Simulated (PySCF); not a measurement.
PySCF input:

```python
from pyscf import gto, scf, dft

mol = gto.M(
    atom='''
    Sb   -0.00000000   -0.00000000   -1.29667752
    Sb    0.00000000    0.00000000    1.29667752
    ''',
    basis='def2-tzvpd',
    ecp='def2-tzvp',
    charge=1,
    spin=1,
    symmetry='D2h',
    verbose=4,
)

mf = dft.UKS(mol, xc='pw6b95').density_fit(auxbasis='def2-universal-jkfit')
mf.grids.level = 3
mf.conv_tol = 1e-9
mf.max_cycle = 100
mf.max_memory = 1500
mf.kernel()
if not mf.converged:
    mf = mf.newton()
    mf.kernel(mf.make_rdm1())
mf.analyze()
```

Problem. What final total energy does it print?

Solution. -480.51691 Eh (PW6B95/def2-TZVPD).
